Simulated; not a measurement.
A set of 12 reactions (redistribution), with CCSD(T)/CBS values in kJ/mol:

```tsv
reaction	ΔE
`C[O][Y]([NH2])[NH2]` + `COB(O)O` → `C[O][Y]([NH2])[O]C` + `NB(O)O`	-43.5
`OB[SiH]1C[SiH2]1` + `OC(F)[SiH3]` → `O[SiH]1C[SiH2]1` + `OBC(F)[SiH3]`	-129.6
`O[Si](O)(F)Cl` + `C[NH][Hf]([NH]C)([NH]C)[NH]C` → `CN[Si](O)(F)Cl` + `C[NH][Hf]([OH])([NH]C)[NH]C`	-31.4
`CB(N)O` + `[OH][SbH][CH2][SiH3]` → `CB(N)C[SiH3]` + `[OH][SbH][OH]`	72.0
`[OH][AlH][CH2]S` + `B[O][AlH][BH2]` → `B[O][AlH][CH2]S` + `[BH2][AlH][OH]`	1.9
`F[CH]([AlH2])[SiH3]` + `FBOCF` → `FBOC[SiH3]` + `F[CH](F)[AlH2]`	10.0
`N[AsH][SiH3]` + `[NH2][Al]([OH])[CH2][SiH3]` → `[SiH3]C[AsH][SiH3]` + `[NH2][Al]([NH2])[OH]`	-86.6
`NCBO` + `[SiH3][TeH]` → `NCB[TeH]` + `O[SiH3]`	56.2
`O=C=N[SiH](F)Cl` + `[CH3][Ga]([F])[F]` → `C[SiH](F)Cl` + `O=C=[N][Ga]([F])[F]`	37.6
`[CH3][GeH2][TeH]` + `CBC(F)S` → `FC(S)[TeH]` + `C[BH][GeH2][CH3]`	143.2
`N=C(O)[SiH2][SeH]` + `O[SiH2][GeH3]` → `O[SiH2][SiH2][SeH]` + `N=[C](O)[GeH3]`	4.7
`C[Se][AlH][BH]S` + `COB(F)Cl` → `C[O][AlH][BH]S` + `C[Se]B(F)Cl`	62.6
```

Computed with an electronic-structure code on PBE0-D4/def2-TZVP structures; ΔE is electronic, products minus reactants. CCSD(T)/CBS is the MP2 limit (def2-TZVPP, def2-QZVPP) plus CCSD(T) − MP2 in def2-TZVPP, frozen cores. This one scheme is used for every species. Functionals use def2-TZVPP. B3LYP here is the variant with VWN-RPA as its local correlation; programs differ in this. def2 core potentials past Kr. For As, Ga, Ge, Hf, Sb, Se, Te, Y outer-core shells are correlated without core-valence functions, which leaves a few kJ/mol of doubt a bond. Scalar relativity is left out up to krypton. One conformer a species, not always the lowest. Close contacts that the SMILES don't draw, and that count in the energies: H···Si 1.63 Å in `O[SiH]1C[SiH2]1`.

Q: Give the mean, mean absolute and largest difference (level minus CCSD(T)/CBS, kJ/mol) for: PBE-D4, r2SCAN-D4, PBE0-D4, B3LYP-D4, ωB97X-V, ωB97M-V, B2PLYP, r2SCAN, HF/def2-TZVPP, MP2/def2-TZVPP, SCS-MP2/def2-TZVPP, MP2/def2-QZVPP, HF/CBS(def2), MP2/CBS(def2). (Best estimate.)

A: the program gave:
```json
{"level": "PBE-D4", "mean": "3.0", "mean absolute": "6.7", "largest": "18.2"}
{"level": "r2SCAN-D4", "mean": "2.0", "mean absolute": "4.5", "largest": "13.1"}
{"level": "PBE0-D4", "mean": "4.3", "mean absolute": "6.1", "largest": "14.2"}
{"level": "B3LYP-D4", "mean": "1.0", "mean absolute": "2.8", "largest": "7.1"}
{"level": "ωB97X-V", "mean": "1.3", "mean absolute": "4.3", "largest": "12.7"}
{"level": "ωB97M-V", "mean": "1.1", "mean absolute": "4.1", "largest": "-11.8"}
{"level": "B2PLYP", "mean": "0.5", "mean absolute": "2.3", "largest": "5.0"}
{"level": "r2SCAN", "mean": "2.0", "mean absolute": "4.6", "largest": "12.7"}
{"level": "HF/def2-TZVPP", "mean": "2.4", "mean absolute": "6.3", "largest": "16.9"}
{"level": "MP2/def2-TZVPP", "mean": "0.2", "mean absolute": "3.6", "largest": "11.8"}
{"level": "SCS-MP2/def2-TZVPP", "mean": "-0.7", "mean absolute": "2.5", "largest": "-7.8"}
{"level": "MP2/def2-QZVPP", "mean": "-0.5", "mean absolute": "2.9", "largest": "10.2"}
{"level": "HF/CBS(def2)", "mean": "1.5", "mean absolute": "5.7", "largest": "14.8"}
{"level": "MP2/CBS(def2)", "mean": "-0.5", "mean absolute": "2.9", "largest": "9.3"}
```

The largest T1 diagnostic in the set is 0.016, for `O=C=[N][Ga]([F])[F]` (customary mark 0.02).

CCSD(T)/CBS is a level of theory with its own doubt, and the functionals carry their triple-zeta basis error, so these figures describe this set and don't rank the functionals.

Wall times of runs on species here (6 to 25 atoms): PBE-D4/def2-TZVPP single point (48 runs), 1.1 to 8.5 s each on 2 to 4 threads, plus one NVIDIA H100 GPU for 3 of the runs; B3LYP-D4/def2-TZVPP single point (48 runs), 1.2 to 15 s each on 2 to 4 threads, plus one NVIDIA H100 GPU for 3 of the runs; wB97X-V/def2-TZVPP single point (48 runs), 3 to 30 s each on 2 to 4 threads, plus one NVIDIA H100 GPU for 3 of the runs; CCSD(T)/def2-QZVPP single point (5 runs), 9.1 to 39 s each on one NVIDIA H100 GPU, with 2 threads; PBE0-D4/def2-TZVP relaxation (48 runs), 6 s to 6.1 min each on 2 to 4 threads, plus one NVIDIA H100 GPU for 4 of the runs; PBE0-D4/def2-TZVP vibrational analysis (29 runs), 22 s to 7 min each on 2 to 4 threads. They ran on various AMD EPYC, Arm Neoverse and Intel Xeon processors (where recorded). Some hosts and some GPUs were shared, so the times are rough. The program was a development build.
